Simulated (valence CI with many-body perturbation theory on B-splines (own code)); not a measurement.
## Ra LXXIV: electric-dipole lines

Level of theory: configuration interaction combined with many-body perturbation theory (CI+MBPT): five valence electrons over a frozen Dirac-Fock core [Ne], radial functions for each j: 11 s, 11 p, 10 d, 8 f, 5 g, 2 h, with the one-electron correlation potential Σ1, the two-electron term Σ2, the three-electron term Σ3, Breit, model QED; selected CI, second order for the rest, scaled by the run's own slope (own B-spline code, finite nucleus).

The last digits are not significant, and no measured levels were compared; by estimate large intervals hold to a few tenths of a per cent, small ones and those within an open d or f shell to about a per cent. Among the levels kept, up to 3300 cm⁻¹ of a level comes from second order outside the variational space, and about a tenth of that is noise between levels of different J, which matters for small intervals.

Lines 201 to 250 of 581 in falling wavelength, among levels below 2543.9 eV, chosen from the strongest by gf and those to the six lowest levels. Wavelengths and rates use the calculated energies. Electric multipoles are in the length gauge, E1 and E2 with the static RPA response of the core. Weak lines are less certain than strong ones. Lines between different terms over intervals too small for the method are left out, as are lines whose strength nearly cancels. The highest levels of a list are the least certain.

Levels are named by their leading jj configuration (3d3/2^4 stands for four electrons in 3d with j = 3/2), which in mixed levels can hold well under half, so a name can repeat and another be missing. Letters in brackets count levels of one name in rising energy.

```
λ vac (nm)                               Upper                               Lower   A (s⁻¹)  log gf  Branch %
     2.422  (3s 3p1/2 3p3/2^2 3d5/2) J=5/2 [c]        (3s 3p1/2 3p3/2^3) J=3/2 [a]  7.33e+11   -0.41      10.1
     2.419          (3s^2 3p1/2 3d5/2^2) J=7/2  (3s^2 3p1/2 3p3/2 3d5/2) J=7/2 [a]  4.19e+11   -0.53      26.1
     2.417  (3s^2 3p3/2 3d3/2 3d5/2) J=9/2 [b]          (3s^2 3p3/2^2 3d3/2) J=7/2  1.51e+12    0.12      10.3
     2.415  (3s 3p1/2^2 3p3/2 3d5/2) J=7/2 [b]          (3s 3p1/2^2 3p3/2^2) J=5/2  3.64e+11   -0.59       7.8
     2.407  (3s^2 3p3/2 3d3/2 3d5/2) J=3/2 [b]          (3s^2 3p3/2^2 3d3/2) J=5/2  1.56e+11   -1.27       1.1
     2.399  (3s 3p1/2^2 3d3/2 3d5/2) J=5/2 [b]  (3s 3p1/2^2 3p3/2 3d3/2) J=5/2 [a]  1.99e+11   -0.99      25.8
     2.398  (3s^2 3p3/2 3d3/2 3d5/2) J=5/2 [d]      (3s^2 3p3/2^2 3d3/2) J=3/2 [a]  1.37e+11   -1.15       0.9
     2.379  (3s 3p1/2 3p3/2^2 3d5/2) J=3/2 [d]            (3s 3p1/2 3p3/2^3) J=5/2  1.91e+11   -1.19       1.5
     2.356      (3s^2 3p1/2 3p3/2 3d5/2) J=1/2          (3s^2 3p1/2 3p3/2^2) J=3/2  1.13e+11   -1.73       9.8
     2.307          (3s^2 3p1/2 3p3/2^2) J=5/2          (3s^2 3p1/2^2 3d3/2) J=3/2  1.90e+09   -3.04      62.6
     1.475  (3s 3p1/2^2 3p3/2 3d3/2) J=5/2 [a]          (3s^2 3p1/2^2 3d5/2) J=5/2  4.75e+08   -4.03       0.5
     1.451      (3s 3p1/2^2 3p3/2 3d3/2) J=7/2          (3s^2 3p1/2^2 3d5/2) J=5/2  4.24e+10   -1.97      42.2
     1.416  (3s 3p1/2^2 3p3/2 3d3/2) J=3/2 [b]          (3s^2 3p1/2^2 3d5/2) J=5/2  7.07e+09   -3.07       0.3
     1.401  (3s 3p1/2^2 3p3/2 3d3/2) J=5/2 [b]          (3s^2 3p1/2^2 3d5/2) J=5/2  1.05e+10   -2.73       0.3
     1.351          (3s^2 3p1/2 3d3/2^2) J=5/2          (3s^2 3p1/2^2 3d5/2) J=5/2  2.11e+09   -3.46       0.0
     1.271          (3s^2 3p1/2 3d3/2^2) J=3/2          (3s^2 3p1/2^2 3d5/2) J=5/2  1.26e+10   -2.91       0.0
     1.255  (3s 3p1/2 3p3/2^2 3d5/2) J=7/2 [a]  (3s^2 3p1/2 3p3/2 3d5/2) J=5/2 [b]  7.85e+11   -0.83      27.5
     1.229  (3s 3p1/2 3p3/2^2 3d5/2) J=7/2 [a]  (3s^2 3p1/2 3p3/2 3d5/2) J=5/2 [a]  3.17e+11   -1.24      11.1
     1.227  (3s 3p1/2 3p3/2^2 3d5/2) J=9/2 [b]  (3s^2 3p1/2 3p3/2 3d5/2) J=7/2 [b]  9.97e+11   -0.65      43.7
     1.221  (3s 3p1/2 3p3/2^2 3d3/2) J=5/2 [b]  (3s^2 3p1/2 3p3/2 3d3/2) J=3/2 [b]  1.08e+12   -0.84       9.1
     1.216        (3s 3p1/2 3p3/2^3) J=3/2 [a]          (3s^2 3p1/2 3p3/2^2) J=1/2  1.22e+11   -1.97       2.6
     1.210  (3s 3p1/2 3p3/2^2 3d5/2) J=1/2 [b]  (3s^2 3p1/2 3p3/2 3d5/2) J=3/2 [b]  1.56e+12   -1.16      34.7
     1.209  (3s 3p1/2 3p3/2^2 3d5/2) J=9/2 [a]  (3s^2 3p1/2 3p3/2 3d5/2) J=7/2 [a]  2.16e+12   -0.32      95.5
     1.209  (3s 3p1/2 3p3/2^2 3d3/2) J=1/2 [a]  (3s^2 3p1/2 3p3/2 3d3/2) J=1/2 [a]  2.46e+12   -0.97      78.3
     1.208  (3s 3p1/2^2 3d3/2 3d5/2) J=7/2 [b]          (3s^2 3p1/2 3p3/2^2) J=5/2  5.22e+08   -4.04       0.1
     1.207  (3s 3p1/2 3p3/2^2 3d3/2) J=5/2 [a]  (3s^2 3p1/2 3p3/2 3d3/2) J=3/2 [a]  1.07e+12   -0.85      41.4
     1.203  (3s 3p1/2 3p3/2^2 3d5/2) J=7/2 [a]  (3s^2 3p1/2 3p3/2 3d5/2) J=7/2 [a]  1.61e+12   -0.55      56.4
     1.203       (3p1/2^2 3p3/2^2 3d3/2) J=7/2          (3s^2 3p1/2 3d3/2^2) J=5/2  8.13e+11   -0.85      11.8
     1.202  (3s 3p1/2 3p3/2^2 3d3/2) J=3/2 [c]  (3s^2 3p1/2 3p3/2 3d3/2) J=1/2 [b]  1.24e+12   -0.97       7.4
     1.201  (3s 3p1/2 3p3/2^2 3d3/2) J=7/2 [b]  (3s^2 3p1/2 3p3/2 3d3/2) J=5/2 [b]  9.21e+11   -0.80       9.9
     1.201  (3s 3p1/2 3p3/2 3d3/2^2) J=3/2 [a]  (3s 3p1/2^2 3p3/2 3d3/2) J=3/2 [b]  7.27e+11   -1.20      49.7
     1.199  (3s 3p1/2 3p3/2^2 3d3/2) J=5/2 [c]  (3s^2 3p1/2 3p3/2 3d3/2) J=3/2 [b]  5.09e+11   -1.18       3.7
     1.199  (3s 3p1/2 3p3/2^2 3d3/2) J=5/2 [a]  (3s^2 3p1/2 3p3/2 3d3/2) J=5/2 [a]  7.09e+11   -1.04      27.5
     1.195  (3s 3p1/2 3p3/2^2 3d3/2) J=3/2 [a]          (3s 3p1/2^2 3p3/2^2) J=3/2  1.28e+12   -0.96      54.5
     1.193        (3s 3p1/2 3p3/2^3) J=3/2 [a]          (3s^2 3p1/2 3p3/2^2) J=5/2  1.49e+11   -1.90       3.1
     1.193  (3s 3p1/2^2 3p3/2 3d3/2) J=5/2 [a]          (3s^2 3p1/2^2 3d3/2) J=3/2  2.45e+10   -2.50      27.3
     1.192     (3s 3p1/2 3p3/2^2 3d5/2) J=11/2      (3s^2 3p1/2 3p3/2 3d5/2) J=9/2  1.77e+12   -0.34      97.9
     1.191  (3s 3p1/2 3p3/2^2 3d5/2) J=1/2 [a]  (3s^2 3p1/2 3p3/2 3d5/2) J=3/2 [a]  2.36e+12   -1.00      65.0
     1.190  (3s 3p1/2 3p3/2^2 3d5/2) J=7/2 [b]  (3s^2 3p1/2 3p3/2 3d5/2) J=5/2 [b]  7.08e+11   -0.92      18.5
     1.190  (3s 3p1/2 3p3/2^2 3d5/2) J=9/2 [b]      (3s^2 3p1/2 3p3/2 3d5/2) J=9/2  1.24e+12   -0.58      54.4
     1.190  (3s 3p1/2^2 3p3/2 3d3/2) J=3/2 [a]          (3s^2 3p1/2^2 3d3/2) J=3/2  2.41e+11   -1.69      73.3
     1.189  (3s 3p1/2^2 3d3/2 3d5/2) J=3/2 [b]          (3s^2 3p1/2 3p3/2^2) J=3/2  1.28e+09   -3.96       0.2
     1.188  (3s 3p1/2^2 3p3/2 3d5/2) J=5/2 [a]          (3s^2 3p1/2^2 3d5/2) J=5/2  9.03e+11   -0.94      62.8
     1.188          (3s 3p1/2^2 3p3/2^2) J=5/2          (3s^2 3p1/2^2 3p3/2) J=3/2  1.43e+12   -0.74      96.9
     1.186  (3s 3p1/2^2 3p3/2 3d3/2) J=1/2 [a]          (3s^2 3p1/2^2 3d3/2) J=3/2  2.71e+10   -2.94      29.1
     1.182  (3s 3p1/2 3p3/2^2 3d3/2) J=7/2 [a]  (3s^2 3p1/2 3p3/2 3d3/2) J=5/2 [a]  2.90e+12   -0.31      76.6
     1.181  (3s 3p1/2 3p3/2 3d3/2^2) J=5/2 [a]  (3s 3p1/2^2 3p3/2 3d3/2) J=3/2 [b]  7.10e+11   -1.05      36.0
     1.181  (3s 3p1/2 3p3/2^2 3d5/2) J=9/2 [c]  (3s^2 3p1/2 3p3/2 3d5/2) J=7/2 [b]  2.22e+12   -0.33      36.1
     1.180      (3s 3p1/2 3p3/2^2 3d3/2) J=9/2      (3s^2 3p1/2 3p3/2 3d3/2) J=7/2  3.16e+12   -0.18      97.4
     1.179  (3s 3p1/2 3p3/2^2 3d3/2) J=5/2 [a]          (3s 3p1/2^2 3p3/2^2) J=3/2  6.73e+11   -1.07      26.1
```

Problem. How does gf follow from A for the line at 1.180 nm?

Solution. gf = 1.4992 × (2J+1)_upper × A / σ², with σ = 8476898 cm⁻¹ and 2J+1 = 10: gf = 0.660.

Cost: the calculation behind this took 2.3 min of wall time on one thread of Intel Xeon Platinum 8559C (Emerald Rapids). The host was shared with other jobs.
